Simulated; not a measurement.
Process, species as SMILES: C[SiH](Cl)N[SiH3] + H+ → C[Si@H](Cl)[NH2+][SiH3]
Structures are relaxed separately at B3LYP-D3(BJ)/def2-TZVP, one conformer each, not searched for the lowest.

Quantity: proton affinity (electronic energy difference), positive where the reaction releases energy, in kcal/mol. Valence correlation only, unless marked. Spin-orbit coupling is left out. No relativistic terms. CBS(X,Y): correlation extrapolated as X^-3; Hartree-Fock from the larger set.

```json
[
 {"level": "r2SCAN/def2-TZVPD", "program": "unnamed code", "proton affinity (kcal/mol)": "…"},
 {"level": "CAM-B3LYP-D3(BJ)/def2-TZVPD", "program": "unnamed code + dftd3", "proton affinity (kcal/mol)": "…"},
 {"level": "SCS-MP2/6-31G*", "program": "unnamed code", "proton affinity (kcal/mol)": "215.2"},
 {"level": "SCS-MP2/cc-pwCVTZ", "program": "unnamed code", "proton affinity (kcal/mol)": "213.8"},
 {"level": "CCSD/cc-pVTZ", "program": "unnamed code", "proton affinity (kcal/mol)": "215.6"},
 {"level": "CCSD(T)/CBS(cc-pV(T+d)Z,cc-pV(Q+d)Z)", "program": "unnamed code", "proton affinity (kcal/mol)": "…"}
]
```

**Question.** What belongs in the gaps?

**Answer.** 
- r2SCAN/def2-TZVPD, proton affinity (kcal/mol): 212.4
- CAM-B3LYP-D3(BJ)/def2-TZVPD, proton affinity (kcal/mol): 211.0
- CCSD(T)/CBS(cc-pV(T+d)Z,cc-pV(Q+d)Z), proton affinity (kcal/mol): 211.8
